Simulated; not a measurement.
cis-Sn(NCMe)2Cl4 (C₄H₆Cl₄N₂Sn). The state is a singlet with charge 0. Geometry PBE-D4/def2-SVP.

Cartesian coordinates in Å:
```
Sn -0.9847 -0.7585 0.0746
N -0.4934 1.5407 -0.7075
C -1.1480 2.3891 -1.1736
C -2.0277 3.3880 -1.7453
H -3.0454 2.9472 -1.7940
H -1.7011 3.6608 -2.7680
H -2.0555 4.2965 -1.1122
Cl -1.0682 -2.9954 0.9216
N 1.4056 -0.8657 0.6360
C 2.2037 -1.5864 1.0903
C 3.1460 -2.5270 1.6620
H 2.5967 -3.4593 1.9069
H 3.5933 -2.1175 2.5889
H 3.9513 -2.7620 0.9386
Cl -3.2417 -0.2943 -0.5946
Cl -0.1034 -1.2504 -2.0917
Cl -1.0275 0.3944 2.1681
```

In the def2 sets Sn takes a core potential, while STO-3G treats all electrons; there is no spin–orbit coupling. Single mean-field runs in def2-TZVP are fitted with def2-universal-jkfit.

**Question.** Estimate the orbital energies around the gap (eV) with HF/STO-3G, LDA (SPW92)/def2-TZVP, PBE-D4/def2-SVP, PBE-D4/def2-TZVP, r2SCAN-D4/def2-TZVP.

**Answer.** 
```
orbital  HF/STO-3G  LDA (SPW92)/def2-TZVP  PBE-D4/def2-SVP  PBE-D4/def2-TZVP  r2SCAN-D4/def2-TZVP
 HOMO−5      -9.89                  -7.31            -6.84             -7.15                -7.51
 HOMO−4      -9.77                  -7.16            -6.69             -7.01                -7.36
 HOMO−3      -9.63                  -7.08            -6.61             -6.94                -7.30
 HOMO−2      -9.60                  -6.97            -6.49             -6.82                -7.18
 HOMO−1      -9.59                  -6.84            -6.36             -6.70                -7.05
   HOMO      -9.40                  -6.79            -6.31             -6.64                -7.00
   LUMO       4.66                  -3.87            -3.34             -3.59                -3.48
 LUMO+1       6.08                  -1.98            -1.60             -1.75                -1.55
 LUMO+2       7.15                  -1.64            -1.27             -1.42                -1.19
 LUMO+3       7.33                  -1.59            -1.15             -1.35                -1.12
 LUMO+4       7.51                  -1.53            -1.12             -1.31                -1.09
 LUMO+5       9.22                  -0.36             0.35             -0.25                 0.54
```

Time and hardware: 5 timed runs behind this (inputs of 17 atoms) took 2.3 to 8.5 s of wall time each (median 6.5 s), on 2 threads of AMD EPYC 7R13, plus one NVIDIA H100 GPU for 3 of the runs. For example: PBE-D4/def2-SVP single point, 4.5 s on 2 threads; PBE-D4/def2-TZVP single point, 6.5 s on one NVIDIA H100 GPU, with 2 threads; r2SCAN-D4/def2-TZVP single point, 8.5 s on one NVIDIA H100 GPU, with 2 threads. Launch command of the longest: `dft run in.yaml --threads 2 --pin off --events-out ev --progress --plain --max-ram 32768MiB --backend cuda --devices 0, --max-vram 18GiB`. Each time covers all that its run computed. The hosts and some GPUs were shared, so the times are rough. The program was a development build.
